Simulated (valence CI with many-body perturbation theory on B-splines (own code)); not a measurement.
# E1 transitions of Rn⁷³⁺

Level of theory: configuration interaction combined with many-body perturbation theory (CI+MBPT): three valence electrons over a frozen Dirac-Fock core [Ne], radial functions for each j: 11 s, 11 p, 10 d, 8 f, 5 g, 2 h, with the one-electron correlation potential Σ1 (screened to all orders), the two-electron term Σ2, the three-electron term Σ3, Breit, model QED; selected single and double excitations, second order for the rest, scaled by the run's own slope (own B-spline code, finite nucleus).

No measured spectrum was set against this ion. As an estimate, large intervals hold to a few tenths of a per cent, small ones and those within an open d or f shell to about a per cent.

Lines 201 to 250 of 580 in falling wavelength, among levels below 4775.9 eV, chosen from the strongest by gf and those to the six lowest levels. Wavelengths and rates use the calculated energies. Electric multipoles are in the length gauge, E1 and E2 with the static RPA response of the core. Weak lines are less certain than strong ones. Lines between different terms over intervals too small for the method are left out, as are lines whose strength nearly cancels. The highest levels of a list are the least certain.

Levels are named by their leading jj configuration (3d3/2^4 stands for four electrons in 3d with j = 3/2), which in mixed levels can hold well under half, so a name can repeat and another be missing. Letters in brackets count levels of one name in rising energy.

| λ vac (nm) | Upper | Lower | A (s⁻¹) | S (a.u.) with core polarisation | S without |
| --- | --- | --- | --- | --- | --- |
| 2.655 | (3p3/2 3d5/2^2) J=7/2 [b] | (3p3/2^2 3d5/2) J=7/2 | 4.45e+11 | 3.29e-02 | 3.33e-02 |
| 2.647 | (3d5/2^3) J=5/2 | (3p3/2 3d5/2^2) J=7/2 [a] | 2.12e+11 | 1.16e-02 | 1.17e-02 |
| 2.626 | (3p3/2 3d5/2^2) J=3/2 [b] | (3p3/2^2 3d5/2) J=1/2 | 2.72e+11 | 9.71e-03 | 9.81e-03 |
| 2.626 | (3s 3p1/2 3d5/2) J=5/2 [b] | (3s 3p1/2 3p3/2) J=3/2 [a] | 6.20e+09 | 3.32e-04 | 3.36e-04 |
| 2.601 | (3s 3p1/2 3d5/2) J=3/2 | (3s 3p1/2 3p3/2) J=3/2 [a] | 7.09e+10 | 2.46e-03 | 2.49e-03 |
| 2.307 | (3s^2 3p3/2) J=3/2 | (3s 3p1/2^2) J=1/2 | 2.55e+09 | 6.17e-05 | 6.24e-05 |
| 1.789 | (3p1/2^2 3d3/2) J=3/2 | (3s^2 3p3/2) J=3/2 | 5.29e+08 | 5.98e-06 | 6.06e-06 |
| 1.355 | (3p3/2^2 3d5/2) J=7/2 | (3s 3p3/2 3d5/2) J=5/2 [b] | 2.13e+12 | 2.09e-02 | 2.12e-02 |
| 1.338 | (3p3/2 3d3/2 3d5/2) J=7/2 [a] | (3s 3d3/2 3d5/2) J=7/2 [b] | 7.90e+11 | 7.47e-03 | 7.56e-03 |
| 1.333 | (3p3/2 3d5/2^2) J=5/2 [a] | (3s 3d5/2^2) J=3/2 | 2.34e+12 | 1.64e-02 | 1.66e-02 |
| 1.332 | (3s 3p1/2 3p3/2) J=3/2 [a] | (3s^2 3p1/2) J=1/2 | 5.62e+10 | 2.62e-04 | 2.66e-04 |
| 1.328 | (3p3/2^2 3d5/2) J=1/2 | (3s 3p3/2 3d5/2) J=3/2 [b] | 3.77e+12 | 8.72e-03 | 8.83e-03 |
| 1.326 | (3p3/2 3d3/2 3d5/2) J=3/2 [a] | (3s 3d3/2 3d5/2) J=3/2 [b] | 1.65e+12 | 7.61e-03 | 7.71e-03 |
| 1.325 | (3p3/2 3d3/2 3d5/2) J=5/2 [b] | (3s 3d3/2 3d5/2) J=3/2 [b] | 7.51e+11 | 5.18e-03 | 5.25e-03 |
| 1.324 | (3p3/2^2 3d3/2) J=1/2 | (3s 3p3/2 3d3/2) J=1/2 [b] | 4.72e+12 | 1.08e-02 | 1.10e-02 |
| 1.323 | (3s 3p3/2 3d5/2) J=5/2 [a] | (3s^2 3d5/2) J=5/2 | 1.39e+12 | 9.50e-03 | 9.62e-03 |
| 1.323 | (3p3/2 3d5/2^2) J=5/2 [a] | (3s 3d5/2^2) J=7/2 | 2.05e+12 | 1.40e-02 | 1.42e-02 |
| 1.322 | (3p1/2 3p3/2 3d5/2) J=7/2 [a] | (3s 3p1/2 3d5/2) J=5/2 [b] | 4.43e+11 | 4.04e-03 | 4.09e-03 |
| 1.319 | (3p3/2 3d5/2^2) J=7/2 [a] | (3s 3d5/2^2) J=7/2 | 1.34e+12 | 1.22e-02 | 1.23e-02 |
| 1.318 | (3p3/2^2 3d5/2) J=7/2 | (3s 3p3/2 3d5/2) J=7/2 [b] | 1.71e+12 | 1.55e-02 | 1.57e-02 |
| 1.317 | (3p3/2^2 3d5/2) J=9/2 | (3s 3p3/2 3d5/2) J=7/2 [b] | 7.62e+12 | 8.60e-02 | 8.71e-02 |
| 1.316 | (3p3/2 3d3/2 3d5/2) J=5/2 [a] | (3s 3d3/2 3d5/2) J=5/2 [b] | 5.88e+11 | 3.97e-03 | 4.02e-03 |
| 1.314 | (3p3/2 3d5/2^2) J=9/2 | (3s 3d5/2^2) J=7/2 | 2.47e+12 | 2.77e-02 | 2.81e-02 |
| 1.314 | (3p3/2 3d3/2 3d5/2) J=5/2 [b] | (3s 3d3/2 3d5/2) J=5/2 [b] | 3.00e+12 | 2.02e-02 | 2.04e-02 |
| 1.314 | (3s 3p3/2^2) J=5/2 | (3s^2 3p3/2) J=3/2 | 2.59e+12 | 1.74e-02 | 1.76e-02 |
| 1.311 | (3p3/2^2 3d3/2) J=7/2 | (3s 3p3/2 3d3/2) J=5/2 [b] | 1.15e+13 | 1.02e-01 | 1.04e-01 |
| 1.310 | (3p3/2 3d3/2 3d5/2) J=9/2 [a] | (3s 3d3/2 3d5/2) J=7/2 [a] | 4.79e+12 | 5.31e-02 | 5.38e-02 |
| 1.309 | (3p3/2^2 3d3/2) J=3/2 [a] | (3s 3p3/2 3d3/2) J=3/2 [b] | 2.82e+12 | 1.25e-02 | 1.27e-02 |
| 1.309 | (3p1/2 3p3/2 3d5/2) J=3/2 [a] | (3s 3p1/2 3d5/2) J=3/2 | 3.13e+12 | 1.39e-02 | 1.40e-02 |
| 1.309 | (3p3/2 3d5/2^2) J=5/2 [a] | (3s 3d5/2^2) J=5/2 | 2.79e+12 | 1.85e-02 | 1.88e-02 |
| 1.309 | (3p1/2 3p3/2^2) J=3/2 | (3s 3p1/2 3p3/2) J=1/2 | 4.35e+12 | 1.93e-02 | 1.95e-02 |
| 1.307 | (3p3/2 3d3/2 3d5/2) J=11/2 | (3s 3d3/2 3d5/2) J=9/2 | 9.84e+12 | 1.30e-01 | 1.32e-01 |
| 1.306 | (3p3/2 3d5/2^2) J=7/2 [a] | (3s 3d5/2^2) J=5/2 | 5.14e+12 | 4.52e-02 | 4.57e-02 |
| 1.305 | (3p1/2 3p3/2 3d5/2) J=7/2 [a] | (3s 3p1/2 3d5/2) J=7/2 | 4.91e+11 | 4.31e-03 | 4.37e-03 |
| 1.305 | (3p3/2 3d3/2 3d5/2) J=7/2 [b] | (3s 3d3/2 3d5/2) J=5/2 [b] | 4.48e+12 | 3.93e-02 | 3.99e-02 |
| 1.305 | (3p3/2 3d3/2 3d5/2) J=7/2 [b] | (3s 3d3/2 3d5/2) J=7/2 [b] | 3.64e+12 | 3.20e-02 | 3.24e-02 |
| 1.303 | (3p3/2 3d5/2^2) J=11/2 | (3s 3d5/2^2) J=9/2 | 6.61e+12 | 8.67e-02 | 8.78e-02 |
| 1.303 | (3s 3p3/2 3d5/2) J=3/2 [a] | (3s^2 3d5/2) J=5/2 | 9.15e+11 | 3.99e-03 | 4.04e-03 |
| 1.301 | (3p1/2 3p3/2^2) J=5/2 | (3s 3p1/2 3p3/2) J=3/2 [b] | 2.50e+12 | 1.63e-02 | 1.65e-02 |
| 1.300 | (3p3/2 3d3/2 3d5/2) J=7/2 [a] | (3s 3d3/2 3d5/2) J=7/2 [a] | 4.88e+11 | 4.23e-03 | 4.29e-03 |
| 1.299 | (3p3/2 3d5/2^2) J=3/2 [a] | (3s 3d5/2^2) J=1/2 | 3.88e+12 | 1.68e-02 | 1.70e-02 |
| 1.298 | (3p3/2 3d5/2^2) J=1/2 | (3s 3d5/2^2) J=3/2 | 7.21e+12 | 1.56e-02 | 1.58e-02 |
| 1.298 | (3p3/2^2 3d5/2) J=5/2 [a] | (3s 3p3/2 3d5/2) J=3/2 [b] | 5.81e+12 | 3.76e-02 | 3.81e-02 |
| 1.298 | (3p3/2 3d3/2^2) J=5/2 | (3s 3d3/2^2) J=5/2 | 2.22e+12 | 1.44e-02 | 1.46e-02 |
| 1.297 | (3p1/2 3p3/2 3d5/2) J=5/2 [a] | (3s 3p1/2 3d5/2) J=5/2 [b] | 2.63e+12 | 1.70e-02 | 1.72e-02 |
| 1.297 | (3p3/2 3d3/2^2) J=7/2 | (3s 3d3/2^2) J=5/2 | 1.18e+13 | 1.02e-01 | 1.03e-01 |
| 1.297 | (3p3/2 3d3/2 3d5/2) J=7/2 [a] | (3s 3d3/2 3d5/2) J=5/2 [a] | 4.01e+12 | 3.45e-02 | 3.49e-02 |
| 1.297 | (3p3/2^2 3d3/2) J=5/2 | (3s 3p3/2 3d3/2) J=3/2 [b] | 7.41e+12 | 4.78e-02 | 4.85e-02 |
| 1.295 | (3p1/2 3p3/2 3d5/2) J=9/2 | (3s 3p1/2 3d5/2) J=7/2 | 2.93e+12 | 3.13e-02 | 3.17e-02 |
| 1.294 | (3p1/2 3p3/2 3d3/2) J=5/2 [a] | (3s 3p1/2 3d3/2) J=5/2 | 1.38e+12 | 8.83e-03 | 8.94e-03 |

Timing: a run of the calculation behind this took 37 s on one thread of AMD EPYC 9B45 (Zen 5). The host was shared with other jobs.
